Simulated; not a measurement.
Results of a calculation; reference values are marked as such.
Kinetic energies: the exact non-interacting value of the Kohn-Sham orbitals and orbital-free approximations, as 100 (|E| - |E exact|)/|E exact|, negative where the magnitude is too small. Species: Bi4+ [Xe] 4f14 5d10 6s1; Lr2+ [Rn] 5f14 7s1; Sn4+ [Kr] 4d10. Level of theory: non-relativistic Kohn-Sham, exchange-only B88, spin-polarised, spherical densities, point nucleus (a radial shooting solver on a logarithmic mesh with Libxc functionals). Every spin shell is full or empty, so the densities are truly spherical. Functionals are evaluated on that one density, not self-consistently.

exact (hartree): Bi4+ 20092.6; Lr2+ 33557.7; Sn4+ 6019.71
Thomas-Fermi: Bi4+ -4.55; Lr2+ -4.24; Sn4+ -5.29
von Weizsacker: Bi4+ -65.03; Lr2+ -67.50; Sn4+ -58.42
TF + vW: Bi4+ +30.42; Lr2+ +28.26; Sn4+ +36.29
TF + vW/9: Bi4+ -0.67; Lr2+ -0.63; Sn4+ -0.67
TF + vW/5: Bi4+ +2.44; Lr2+ +2.26; Sn4+ +3.03
LC94: Bi4+ +0.03; Lr2+ +0.04; Sn4+ +0.07
APBEK: Bi4+ +0.05; Lr2+ +0.06; Sn4+ +0.13
revAPBEK: Bi4+ +0.19; Lr2+ +0.18; Sn4+ +0.31
Perdew 92: Bi4+ -0.66; Lr2+ -0.62; Sn4+ -0.66
Thakkar: Bi4+ -0.78; Lr2+ -0.84; Sn4+ -0.57
Pearson: Bi4+ -0.82; Lr2+ -0.76; Sn4+ -0.92
LKT: Bi4+ +15.70; Lr2+ +14.48; Sn4+ +19.22
PG1: Bi4+ +12.24; Lr2+ +11.26; Sn4+ +15.10
DePristo-Kress: Bi4+ -0.19; Lr2+ -0.19; Sn4+ -0.09
Ernzerhof: Bi4+ -0.46; Lr2+ -0.45; Sn4+ -0.39

Cost: 3 timed runs behind this took 0.22 to 0.38 s of wall time each, on one thread (processor not recorded).
